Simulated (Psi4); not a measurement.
Here is a job for Psi4.
```
memory 2 GB

molecule mol {
-1 2
  C    -1.147625    0.026037    0.004950
  C     0.343317   -0.399718    0.114960
  N     1.350316    0.271561   -0.095606
  H    -1.659479   -0.620894   -0.721031
  H    -1.640714   -0.116531    0.976598
  H    -1.326173    1.078584   -0.305786
}

set basis cc-pvdz
set reference uhf
set freeze_core true

energy('ccsd(t)')
print_variables()
```

Q: What does this run give for the SCF-reference <S^2>, coupled-cluster correlation energy (without the perturbative part)?

A: 
```yaml
SCF-reference <S^2>: 0.793
coupled-cluster correlation energy (without the perturbative part): -0.4552 Eh
```

A gas-phase anion may not be bound at this level; its values then depend on the basis.

These values belong to the state on which the SCF converged, which isn't shown to be the lowest.
